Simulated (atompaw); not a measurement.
**Cutoff test, plutonium (Pu), PAW (atompaw)**

| Quantity | Value |
| --- | --- |
| Element | Pu |
| Generator | atompaw 4.2.0.5 |
| Type | PAW |
| Functional | LDA (PW92) |
| Relativity | scalar-relativistic |
| Frozen core | [Xe] 4f14 5d10 |
| Valence charge | 16 |
| Reference configuration | 5f6 6s2 6p6 6d0 7s1 7p0 (charge +1) |
| Partial waves | 6s (bound): rc 1.65 bohr; 7s (bound): rc 2.20 bohr; 6p (bound): rc 2.65 bohr; 7p (bound, empty): rc 3.00 bohr; 6d (bound, empty): rc 3.00 bohr; 6d channel at 2.45 Ry: rc 3.00 bohr; 5f (bound): rc 3.00 bohr; 5f channel at 1.85 Ry: rc 0.45 bohr |
| Local potential | bessel scheme, radius 2.75 bohr |
| Core correction | smooth core density matched at 1.60 bohr |
| Augmentation charge | sinc compensation charge, radius 2.20 bohr; PAW radius 3.00 bohr; waves and projectors: custom rrkj gramschmidtortho |

The pseudo-atom Hamiltonian at the reference potential is diagonalised in spherical Bessel functions j_l(qr) that vanish at 20 bohr, with q² up to the cutoff. All-electron valence levels (Ry): 6s -4.0817, 7s -0.6776, 6p -2.1180, 7p -0.3824, 6d -0.5193, 5f -0.6129.

How do the lowest levels (Ry) of each channel move with the cutoff, and are there ghosts?

```json
{"cutoff (Ry)": "8", "s #1": "-4.0666", "s #2": "-0.6583", "s #3": "-0.1978", "p #1": "-2.1092", "p #2": "-0.3520", "d #1": "-0.5141", "d #2": "-0.1368", "f #1": "-0.5432", "Σ f·Δε (mRy)": "519.9"}
{"cutoff (Ry)": "10", "s #1": "-4.0761", "s #2": "-0.6669", "s #3": "-0.2000", "p #1": "-2.1158", "p #2": "-0.3634", "d #1": "-0.5186", "d #2": "-0.1373", "f #1": "-0.5916", "Σ f·Δε (mRy)": "162.5"}
{"cutoff (Ry)": "12", "s #1": "-4.0791", "s #2": "-0.6725", "s #3": "-0.2013", "p #1": "-2.1175", "p #2": "-0.3757", "d #1": "-0.5192", "d #2": "-0.1373", "f #1": "-0.6085", "Σ f·Δε (mRy)": "38.9"}
{"cutoff (Ry)": "15", "s #1": "-4.0801", "s #2": "-0.6756", "s #3": "-0.2021", "p #1": "-2.1176", "p #2": "-0.3819", "d #1": "-0.5192", "d #2": "-0.1373", "f #1": "-0.6126", "Σ f·Δε (mRy)": "8.7"}
{"cutoff (Ry)": "18", "s #1": "-4.0807", "s #2": "-0.6773", "s #3": "-0.2024", "p #1": "-2.1178", "p #2": "-0.3820", "d #1": "-0.5192", "d #2": "-0.1373", "f #1": "-0.6126", "Σ f·Δε (mRy)": "4.5"}
{"cutoff (Ry)": "21", "s #1": "-4.0810", "s #2": "-0.6775", "s #3": "-0.2025", "p #1": "-2.1179", "p #2": "-0.3822", "d #1": "-0.5193", "d #2": "-0.1373", "f #1": "-0.6127", "Σ f·Δε (mRy)": "2.4"}
{"cutoff (Ry)": "25", "s #1": "-4.0812", "s #2": "-0.6776", "s #3": "-0.2025", "p #1": "-2.1179", "p #2": "-0.3823", "d #1": "-0.5193", "d #2": "-0.1373", "f #1": "-0.6128", "Σ f·Δε (mRy)": "1.3"}
{"cutoff (Ry)": "30", "s #1": "-4.0814", "s #2": "-0.6776", "s #3": "-0.2025", "p #1": "-2.1179", "p #2": "-0.3823", "d #1": "-0.5193", "d #2": "-0.1373", "f #1": "-0.6128", "Σ f·Δε (mRy)": "0.7"}
{"cutoff (Ry)": "35", "s #1": "-4.0815", "s #2": "-0.6776", "s #3": "-0.2025", "p #1": "-2.1179", "p #2": "-0.3824", "d #1": "-0.5193", "d #2": "-0.1373", "f #1": "-0.6129", "Σ f·Δε (mRy)": "0.5"}
{"cutoff (Ry)": "40", "s #1": "-4.0815", "s #2": "-0.6776", "s #3": "-0.2025", "p #1": "-2.1179", "p #2": "-0.3824", "d #1": "-0.5193", "d #2": "-0.1373", "f #1": "-0.6129", "Σ f·Δε (mRy)": "0.4"}
{"cutoff (Ry)": "400", "s #1": "-4.0817", "s #2": "-0.6776", "s #3": "-0.2025", "p #1": "-2.1180", "p #2": "-0.3824", "d #1": "-0.5193", "d #2": "-0.1373", "f #1": "-0.6129", "Σ f·Δε (mRy)": "0.0"}
```

Result: no extra level below or beside the all-electron valence levels (s, p, d, f tested); 10 mRy is reached at 15 Ry and 1 mRy at 30 Ry.

Timing: the atompaw run behind this needed 27 s of wall time on one thread (processor not recorded).
